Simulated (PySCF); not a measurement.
Ions at one geometry of [ThH2]2+

PySCF 2.14.0, RKS PBE0, Th Stuttgart RSC 1997 with ECP60, H def2-SVP; non-relativistic Hamiltonian with scalar-relativistic core potentials where named; density fitting; no spin-orbit coupling; singlets restricted, open shells unrestricted. The geometry is relaxed for charge +2, singlet, vacuum:

```xyz
3

Th    0.0000    0.0000   -0.1639
H     1.5604    0.0000    0.9714
H    -1.5604    0.0000    0.9714
```

Energies count from the relaxed state; an electron taken off or put on is at rest in vacuum. Charges and spins are Mulliken's.

| state | energy (eV) | spin squared | charge on Th1 (e) | spin on Th1 (e) | dipole about the centre of mass (D) |
| --- | --- | --- | --- | --- | --- |
| charge +2, singlet, vacuum | 0.00 | 0.00 | 1.91 | 0.00 | 2.60 |
| charge +3, doublet, vacuum | 22.31 | 0.78 | 2.49 | 0.32 | 0.04 |

Task: What does the state charge +1, doublet, vacuum give?

Result: energy (eV) -12.35, spin squared 0.75, charge on Th1 (e) 1.15, spin on Th1 (e) 1.02, dipole about the centre of mass (D) 2.95.

With an electron taken off (doublet) the charges change, summed by element, by Th +0.59 e, H +0.41 e. The vertical ionisation energy is 22.31 eV, against −ε(HOMO) = 19.67 eV of the relaxed state. The level lies 2.6 eV too high, as is usual for semilocal functionals and global hybrids, which keep a self-interaction error.

With an electron put on (doublet) the charges change, summed by element, by Th -0.76 e, H -0.24 e. The vertical electron affinity is 12.35 eV, against −ε(LUMO) = 14.48 eV of the relaxed state.

Open shells may have lower solutions than those found.

No other spin state of this charge was computed.

Timing: 4 timed runs behind this (inputs of 3 atoms) needed 1.7 to 17 s of wall time each, on 2 threads of Arm Neoverse V1. The hosts were shared with other jobs, which can slow a run.
